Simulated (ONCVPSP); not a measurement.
# Am (Z = 95), ONCV: configuration errors across variants

ONCVPSP 4.0.1 input, shortened (lines: element, Z, core and valence counts, functional; n l f; lmax; l rc ep ncon nbas qcut; lloc lpopt rc5 dvloc0; l nproj debl; icmod fcfact rcfact), PBEsol, scalar-relativistic:

```
  Am 95.00   14    3  -116133      upf
    1    0    2.00
    2    0    2.00
    2    1    6.00
    3    0    2.00
    3    1    6.00
    3    2   10.00
    4    0    2.00
    4    1    6.00
    4    2   10.00
    4    3   14.00
    5    0    2.00
    5    1    6.00
    5    2   10.00
    5    3    7.00
    6    0    2.00
    6    1    6.00
    7    0    2.00
    2
    0    2.45    0.00    4    7    4.20
    1    2.30    0.00    4    9    5.30
    2    2.20    0.05    3    7    5.20
    2    5    2.20    0.00
    0    3    1.60
    1    2    3.10
    2    0    2.20
    2    0.30    1.10
```

All-electron excitation energies from the reference (eV): (1) 6s2 6p6 7s1 6.419; (2) 6s2 6p6 7s0 18.220; (3) 6s2 6p6 7s1.5 2.568; (4) 6s2 6p6 7s0 7p2 6.419.

Errors AE − PS in meV (a dash: test not solved or not reliable):

| change | (1) | (2) | (3) | (4) | bound ghosts | GHOST(+) flags above zero |
| --- | --- | --- | --- | --- | --- | --- |
| base | -37 | -208 | -8.3 | -55 | none | none |
| core correction Teter function fitted to the true core (icmod 2), fcfact 0.16 | -49 | -223 | -11 | -47 | none | none |
| core correction Teter function fitted to the true core (icmod 2), fcfact 0.28 | -39 | -213 | -8.6 | -56 | none | none |
| core correction Teter function fitted to the true core (icmod 2), fcfact 0.38 | -30 | -172 | -7.2 | -39 | none | none |
| core correction Teter function fitted to the true core (icmod 2), fcfact 0.5 | -25 | -97 | -6.8 | -13 | none | none |
| core correction Teter function fitted to the true core (icmod 2), fcfact 0.74 | -23 | -70 | -6.6 | -1.1 | none | none |
| core correction Teter function fitted to the true core (icmod 2), fcfact 0.86 | -23 | -68 | -6.6 | +1.0 | none | none |
| core correction Teter function fitted to the true core (icmod 2), fcfact 0.98 | -23 | -66 | -6.5 | +2.0 | none | none |
| core correction Teter function fitted to the true core (icmod 2), fcfact 1.14 | -23 | -65 | -6.5 | +2.6 | none | none |
| core correction Teter function fitted to the true core (icmod 2), fcfact 1.2 | -23 | -65 | -6.5 | +2.7 | none | none |

(1) Give the same row for: core correction Teter function fitted to the true core (icmod 2), fcfact 0.6.

Answers

(1) -24, -80, -6.7, -6.4; bound ghosts: none; GHOST(+) flags above zero: none.

Run times: 11 timed runs behind this took 4.7 to 4.8 s of wall time each (median 4.7 s), on one thread (processor not recorded).
